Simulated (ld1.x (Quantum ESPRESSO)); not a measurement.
**LDA (PZ) RRKJ dataset for samarium, fully relativistic all-electron reference.**

* Element: samarium
* Generator: ld1.x (Quantum ESPRESSO) 7.5
* Type: norm-conserving RRKJ (Kleinman–Bylander form)
* Functional: LDA (PZ)
* Relativity: fully relativistic
* Frozen core: [Kr] 4d10 5s2
* Valence charge: 14
* Reference configuration: 4f6 5p6 5d0 6s1.75 6p0 (charge +0.25)
* Partial waves: 6s (bound): rc 3.10 bohr; 5p (bound): rc 2.35 bohr; 5d (bound, empty): rc 2.35 bohr; 4f (bound): rc 0.95 bohr
* Local potential: all-electron potential smoothed inside 1.40 bohr (lloc = -2)
* Core correction: a·sin(br)/r model core, default radius (core density twice the valence density)

Open shells are filled in proportion to 2j + 1 (rel_dist='average').

(1) Does the generator finish with these settings?

Answers

(1) No. ld1.x (Quantum ESPRESSO) 7.5 stopped with "compute_chi: n is too large": the Bessel-function wave could not be built (negative determinant in compute_phi), and the routine for χ then failed on it.

The run behind this lasted 0.24 s of wall time on one thread (processor not recorded).
